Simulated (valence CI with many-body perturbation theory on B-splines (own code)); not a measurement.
## E1 transitions of Db23+

Computed by relativistic CI+MBPT: four valence electrons over a frozen Dirac-Fock core [Xe] 4f14 5d10, a basis of 7 s, 7 p, 7 d, 7 f, 4 g, 2 h functions for each j, with the one-electron correlation potential Σ1 (screened to all orders), the two-electron term Σ2, the three-electron term Σ3, Breit, model QED; selected single and double excitations, second order for the rest, scaled by the run's own slope (own B-spline code, finite nucleus).

No measured spectrum was set against this ion. As an estimate, terms of the open shell hold to a few per cent of their energy, and close levels can change places; configurations with another count of f electrons can be misplaced by thousands of cm⁻¹. The start configuration was taken from a lighter ion of the sequence.

Lines 101 to 150 of 534 in falling wavelength, among levels below 343810 cm⁻¹, chosen from the strongest by gf and those to the six lowest levels. Wavelengths and rates use the calculated energies, so an error of 2000 cm⁻¹ moves a line at 1039 Å by 2.1 % and its rate by three times that or more. Electric multipoles are in the length gauge, E1 and E2 with the static RPA response of the core. Weak lines are less certain than strong ones. Lines between different terms over intervals too small for the method are left out, as are lines whose strength nearly cancels. Where a level lies close to another of its J and parity, the split of strength between their lines is uncertain. The highest levels of a list are the least certain.

Levels are named by their leading jj configuration (3d3/2^4 stands for four electrons in 3d with j = 3/2), which in mixed levels can hold well under half, so a name can repeat and another be missing. Letters in brackets count levels of one name in rising energy.

| λ vac (Å) | Upper | Lower | A (s⁻¹) | S (a.u.) with core polarisation | S without |
| --- | --- | --- | --- | --- | --- |
| 1039 | (5f5/2 5f7/2^3) J=4 [b] | (5f5/2 5f7/2^2 6s) J=3 [e] | 1.23e+05 | 6.11e-04 | 8.97e-04 |
| 1039 | (5f5/2^4) J=2 | (5f5/2^3 6s) J=2 [a] | 6.05e+05 | 1.67e-03 | 2.45e-03 |
| 1039 | (5f5/2 5f7/2^3) J=6 [c] | (5f7/2^3 6s) J=5 [b] | 3.77e+05 | 2.71e-03 | 3.96e-03 |
| 1037 | (5f5/2 5f7/2^3) J=4 [c] | (5f5/2 5f7/2^2 6s) J=4 [g] | 1.86e+05 | 9.21e-04 | 1.33e-03 |
| 1036 | (5f5/2 5f7/2^3) J=4 [a] | (5f5/2 5f7/2^2 6s) J=4 [e] | 1.20e+05 | 5.95e-04 | 8.68e-04 |
| 1029 | (5f5/2^2 5f7/2^2) J=4 [a] | (5f5/2^2 5f7/2 6s) J=4 [d] | 1.60e+05 | 7.72e-04 | 1.13e-03 |
| 1028 | (5f5/2^2 5f7/2^2) J=6 [b] | (5f5/2 5f7/2^2 6s) J=5 [b] | 2.53e+05 | 1.77e-03 | 2.60e-03 |
| 1025 | (5f5/2^2 5f7/2^2) J=5 [f] | (5f5/2 5f7/2^2 6s) J=4 [e] | 1.15e+05 | 6.72e-04 | 9.73e-04 |
| 1023 | (5f5/2^3 5f7/2) J=4 [b] | (5f5/2^2 5f7/2 6s) J=5 [c] | 4.07e+05 | 1.94e-03 | 2.82e-03 |
| 1017 | (5f5/2^2 5f7/2^2) J=5 [b] | (5f5/2 5f7/2^2 6s) J=5 [a] | 1.38e+05 | 7.91e-04 | 1.16e-03 |
| 1010 | (5f5/2 5f7/2^2 6s) J=6 [d] | (5f7/2^2 6s^2) J=6 | 3.32e+05 | 2.20e-03 | 3.20e-03 |
| 1004 | (5f5/2^2 5f7/2^2) J=5 [a] | (5f5/2^2 5f7/2 6s) J=4 [d] | 1.25e+05 | 6.86e-04 | 1.00e-03 |
| 999.4 | (5f5/2 5f7/2^3) J=7 [a] | (5f5/2 5f7/2^2 6s) J=7 [c] | 7.39e+04 | 5.46e-04 | 8.04e-04 |
| 999.1 | (5f5/2 5f7/2^3) J=4 [b] | (5f5/2 5f7/2^2 6s) J=5 [e] | 1.36e+05 | 6.04e-04 | 8.80e-04 |
| 997.1 | (5f5/2^2 5f7/2^2) J=6 [c] | (5f5/2 5f7/2^2 6s) J=6 [c] | 9.10e+04 | 5.78e-04 | 8.43e-04 |
| 996.6 | (5f5/2^2 5f7/2 6s) J=3 [d] | (5f5/2 5f7/2 6s^2) J=3 | 2.49e+04 | 8.51e-05 | 1.24e-04 |
| 993.8 | (5f5/2^3 5f7/2) J=4 [c] | (5f5/2^2 5f7/2 6s) J=5 [d] | 1.64e+05 | 7.17e-04 | 1.05e-03 |
| 992.9 | (5f5/2^4) J=2 | (5f5/2^3 6s) J=1 | 6.30e+05 | 1.52e-03 | 2.22e-03 |
| 990.6 | (5f5/2^2 5f7/2^2) J=4 [c] | (5f5/2 5f7/2^2 6s) J=5 [c] | 1.71e+05 | 7.37e-04 | 1.08e-03 |
| 988.9 | (5f5/2^2 5f7/2^2) J=5 [b] | (5f5/2^2 5f7/2 6s) J=4 [d] | 1.24e+05 | 6.53e-04 | 9.53e-04 |
| 984.5 | (5f5/2^2 5f7/2^2) J=5 [f] | (5f7/2^3 6s) J=5 [a] | 1.96e+05 | 1.01e-03 | 1.49e-03 |
| 982.4 | (5f5/2^2 5f7/2^2) J=5 [d] | (5f5/2 5f7/2^2 6s) J=4 [d] | 2.15e+05 | 1.10e-03 | 1.62e-03 |
| 981.8 | (5f5/2^3 5f7/2) J=4 [b] | (5f5/2^2 5f7/2 6s) J=3 [c] | 4.22e+05 | 1.77e-03 | 2.57e-03 |
| 980.9 | (5f5/2^2 5f7/2 6s) J=5 [c] | (5f5/2 5f7/2 6s^2) J=5 | 2.31e+05 | 1.18e-03 | 1.75e-03 |
| 978.9 | (5f5/2^2 5f7/2^2) J=8 [c] | (5f5/2 5f7/2^2 6s) J=8 [b] | 3.75e+05 | 2.95e-03 | 4.29e-03 |
| 976.4 | (5f5/2^2 5f7/2^2) J=2 [a] | (5f5/2^2 5f7/2 6s) J=2 [d] | 3.13e+05 | 7.20e-04 | 1.05e-03 |
| 975.6 | (5f5/2^2 5f7/2 6s) J=1 [c] | (5f5/2^2 6s^2) J=0 | 1.55e+05 | 2.13e-04 | 3.16e-04 |
| 975.3 | (5f5/2^2 5f7/2 6s) J=6 [c] | (5f5/2 5f7/2 6s^2) J=5 | 2.50e+05 | 1.49e-03 | 2.21e-03 |
| 973.9 | (5f5/2^3 5f7/2) J=3 [b] | (5f5/2^2 5f7/2 6s) J=3 [a] | 2.02e+05 | 6.45e-04 | 9.45e-04 |
| 972.3 | (5f5/2^2 5f7/2^2) J=5 [e] | (5f5/2 5f7/2^2 6s) J=4 [d] | 4.47e+05 | 2.23e-03 | 3.27e-03 |
| 971.0 | (5f5/2^2 5f7/2^2) J=4 [e] | (5f5/2 5f7/2^2 6s) J=4 [d] | 1.89e+05 | 7.68e-04 | 1.13e-03 |
| 969.8 | (5f5/2^2 5f7/2^2) J=6 [b] | (5f5/2 5f7/2^2 6s) J=6 [b] | 2.42e+05 | 1.42e-03 | 2.06e-03 |
| 968.6 | (5f5/2 5f7/2^3) J=7 [b] | (5f7/2^3 6s) J=7 | 1.93e+05 | 1.30e-03 | 1.94e-03 |
| 967.2 | (5f5/2 5f7/2^3) J=5 [c] | (5f5/2 5f7/2^2 6s) J=4 [g] | 6.27e+05 | 3.08e-03 | 4.54e-03 |
| 967.1 | (5f5/2^3 5f7/2) J=4 [c] | (5f5/2^2 5f7/2 6s) J=3 [d] | 1.77e+05 | 7.12e-04 | 1.04e-03 |
| 960.8 | (5f5/2^2 5f7/2 6s) J=2 [a] | (5f5/2^2 6s^2) J=2 | 4.99e+04 | 1.09e-04 | 1.62e-04 |
| 956.5 | (5f5/2^2 5f7/2^2) J=6 [c] | (5f5/2 5f7/2^2 6s) J=5 [b] | 4.09e+05 | 2.30e-03 | 3.38e-03 |
| 955.4 | (5f5/2^2 5f7/2^2) J=7 [c] | (5f5/2 5f7/2^2 6s) J=8 [b] | 1.15e+05 | 7.42e-04 | 1.07e-03 |
| 953.5 | (5f5/2 5f7/2^3) J=4 [d] | (5f5/2 5f7/2^2 6s) J=3 [e] | 9.87e+05 | 3.80e-03 | 5.55e-03 |
| 953.4 | (5f5/2^2 5f7/2 6s) J=2 [d] | (5f5/2 5f7/2 6s^2) J=3 | 7.89e+04 | 1.69e-04 | 2.49e-04 |
| 951.4 | (5f5/2^2 5f7/2 6s) J=3 [a] | (5f5/2^2 6s^2) J=2 | 8.57e+04 | 2.55e-04 | 3.79e-04 |
| 950.2 | (5f5/2^2 5f7/2^2) J=5 [a] | (5f5/2^2 5f7/2 6s) J=5 [d] | 1.44e+05 | 6.72e-04 | 9.82e-04 |
| 947.1 | (5f5/2 5f7/2^3) J=4 [c] | (5f7/2^3 6s) J=4 [a] | 5.40e+05 | 2.04e-03 | 3.00e-03 |
| 944.8 | (5f5/2 5f7/2^3) J=3 [a] | (5f5/2 5f7/2^2 6s) J=3 [c] | 1.72e+05 | 5.02e-04 | 7.36e-04 |
| 939.8 | (5f5/2^2 5f7/2^2) J=2 [g] | (5f7/2^3 6s) J=1 | 2.47e+05 | 5.06e-04 | 7.40e-04 |
| 939.4 | (5f5/2 5f7/2^3) J=5 [b] | (5f7/2^3 6s) J=6 | 2.68e+05 | 1.21e-03 | 1.75e-03 |
| 938.4 | (5f5/2 5f7/2^3) J=1 | (5f5/2 5f7/2^2 6s) J=1 [c] | 5.23e+05 | 6.40e-04 | 9.42e-04 |
| 936.9 | (5f5/2^2 5f7/2^2) J=4 [c] | (5f5/2 5f7/2^2 6s) J=4 [c] | 1.90e+05 | 6.95e-04 | 1.02e-03 |
| 933.2 | (5f5/2 5f7/2^3) J=6 [c] | (5f7/2^3 6s) J=6 | 2.83e+05 | 1.48e-03 | 2.13e-03 |
| 922.7 | (5f5/2^2 5f7/2^2) J=3 [a] | (5f5/2^2 5f7/2 6s) J=3 [d] | 1.96e+05 | 5.32e-04 | 7.89e-04 |

The calculation behind this needed 5.2 min of wall time on one thread of Intel Xeon at 2.3 GHz. The host was shared with other jobs.
